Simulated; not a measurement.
One change: `CO[SiH](Cl)C#N` becomes `CO[SiH](O)Cl`.

PBE0-D4/def2-TZVP geometries, multiplicity 1. Each molecule was computed in one conformer, which needn't be the lowest.

```
                                          property  `CO[SiH](Cl)C#N`
             HOMO energy (ωB97M-V/def2-TZVPP) / eV            -11.70
               HOMO–LUMO gap (PBE/def2-TZVPP) / eV              5.80
                LUMO energy (PBE0/def2-TZVPP) / eV             -0.99
    size of the dipole moment (PBE/def2-TZVPP) / D              2.88
size of the dipole moment (ωB97M-V/def2-TZVPP) / D              2.89
           HOMO–LUMO gap (ωB97M-V/def2-TZVPP) / eV             12.79
```

Give the same properties after the change, and the shifts. (An estimate is asked.)

Computed: 
```
                                          property  `CO[SiH](O)Cl`  shift
             HOMO energy (ωB97M-V/def2-TZVPP) / eV          -11.08   0.62
               HOMO–LUMO gap (PBE/def2-TZVPP) / eV            6.93   1.13
                LUMO energy (PBE0/def2-TZVPP) / eV            0.73   1.72
    size of the dipole moment (PBE/def2-TZVPP) / D            1.53  -1.35
size of the dipole moment (ωB97M-V/def2-TZVPP) / D            1.59  -1.30
           HOMO–LUMO gap (ωB97M-V/def2-TZVPP) / eV           13.36   0.57
```

With PBE0 the HOMO rises by 0.63 eV and the LUMO rises by 1.72 eV, so the gap widens by about 1.09 eV. PBE moves the HOMO by 0.64 eV and ωB97M-V by 0.62 eV. Dipoles are sizes alone; their direction can turn.

Positive LUMOs are unbound, so they and the gaps depend on the basis.

Wall times of runs on species here (10 atoms): PBE0-D4/def2-TZVPP single point (2 runs), 3.9 to 4.4 s each on 2 to 4 threads; B97M-V/def2-TZVPP single point, 12 s on 4 threads; PBE0-D4/def2-TZVP relaxation (2 runs), 45 to 60 s each on 2 to 4 threads, plus one NVIDIA H100 GPU for one of the runs; PBE0-D4/def2-TZVP vibrational analysis, 3 min on 4 threads. They ran on AMD EPYC 7R13 or Arm Neoverse V1. The hosts and some GPUs were shared, and the program was a development build.
